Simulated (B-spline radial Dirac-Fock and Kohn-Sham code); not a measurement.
## Radiative decay of the 2p3/2 hole in Ac⁺

System: actinium as Ac⁺ in the configuration 1s2 2s2 2p6 3s2 3p6 3d10 4s2 4p6 4d10 4f14 5s2 5p6 5d10 6s2 6p6 7s2.

Calculated with a radial atomic solver, using independent-particle radiative and Coulomb Auger rates from relativistic LDA hole-state orbitals, with Dirac-Fock energies.

```tsv
line	multipole	energy (eV)	width (meV)	share (%)
Lℓ	E1	10860.9	133	4.35
L3-M2	E2	11207.5	1.67	0.0548
L3-M3	E2	11947.7	1.52	0.0496
Lα2	E1	12498.6	237	7.75
Lα1	E1	12649.1	2080	68.1
Lβ6	E1	14594.2	33.9	1.11
Lβ15	E1	15189.5	46.2	1.51
Lβ2	E1	15224.9	422	13.8
L3-N7	E2	15562.3	2.96	0.0968
Lβ7	E1	15591.6	8.40	0.275
L3-O4	E1	15786.0	8.29	0.271
Lβ5	E1	15792.3	75.7	2.47
L3-P1	E1	15829.8	1.73	0.0566
```

The listed lines hold 99.9 % of the radiative rate. The radiative width is 3.06 eV in the length form and 3.10 eV in the velocity form; the two differ because the transition energies are not eigenvalue differences of the potential that gave the orbitals.
